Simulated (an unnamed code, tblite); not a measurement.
Species of one formula, C4H4CuF3N2 (singlet), each relaxed with PBE-D4/def2-SVP in the unnamed code.

The xTB rows come from tblite. Correlated methods freeze 18 core orbitals.

A: At MP2/def2-TZVP, RPA@PBE/def2-TZVP the test of the restricted singlet for broken spin symmetry was undecided. B: At MP2/def2-TZVP, RPA@PBE/def2-TZVP the test of the restricted singlet for broken spin symmetry was undecided.

Other spin states weren't relaxed.

A:

Cartesian coordinates in Å:
```
C -0.114 0.039 0.395
C -1.056 -0.345 2.452
C -0.345 0.825 2.539
C 0.924 -0.316 -3.287
Cu 0.393 -0.135 -1.415
F -0.004 0.167 -4.190
F 1.147 -1.621 -3.688
F 2.094 0.347 -3.608
N -0.895 -0.791 1.150
N 0.208 1.026 1.284
H -1.305 -1.644 0.768
H -1.648 -0.880 3.201
H -0.196 1.511 3.377
H 0.797 1.817 1.023
```

B:

```xyz
14

C     0.4110   -0.4138    1.6169
C     1.5533    0.1448    2.2298
C     2.1118    0.9767    1.2603
C    -2.3730   -0.6995   -2.3206
Cu   -1.0495   -0.3378   -0.9627
F    -3.3867   -1.5313   -1.8964
F    -1.8651   -1.3095   -3.4479
F    -3.0146    0.4274   -2.7893
N     0.2777    0.0443    0.3564
N     1.3172    0.8835    0.1628
H    -0.3229   -1.1223    2.0171
H     1.9248   -0.0321    3.2435
H     3.0002    1.6171    1.2696
H     1.4159    1.3524   -0.7396
```

Estimate their order by electronic energy at ωB97M-V/def2-TZVP, counted from the lowest.

A (0.00) < B (0.13), in eV.

Do the other levels pick the same lowest one?

All that were run do. Energies above each level's lowest (eV):

```
              level     A     B
           GFN1-xTB  0.00  0.20
           GFN2-xTB  0.00  0.11
          HF/STO-3G  0.00  3.42
       HF/def2-TZVP  0.00  0.09
    PBE-D4/def2-SVP  0.00  0.10
   PBE-D4/def2-TZVP  0.00  0.08
r2SCAN-D4/def2-TZVP  0.00  0.08
   B97M-V/def2-TZVP  0.00  0.03
   PBE0-D4/def2-SVP  0.00  0.10
  PBE0-D4/def2-TZVP  0.00  0.08
 BHLYP-D4/def2-TZVP  0.00  0.07
  ωB97M-V/def2-TZVP  0.00  0.13
  RPA@PBE/def2-TZVP  0.00  0.07
      MP2/def2-TZVP  0.00  0.04
```
Point groups (tolerance 0.1 Å): A not assigned, B not assigned.

Cost: timed runs behind this (inputs of 14 atoms), wall time on Arm Neoverse V2. Among them: PBE-D4/def2-TZVP single point in the unnamed code (2 runs), 5.5 to 6 s each on 4 threads; BHLYP-D4/def2-TZVP single point in the unnamed code (2 runs), 9.5 to 10 s each on 4 threads; wB97M-V/def2-TZVP single point in the unnamed code (2 runs), 21 to 22 s each on 4 threads. Each time covers all that its run computed. The hosts were shared with other jobs. The unnamed code was a development build.
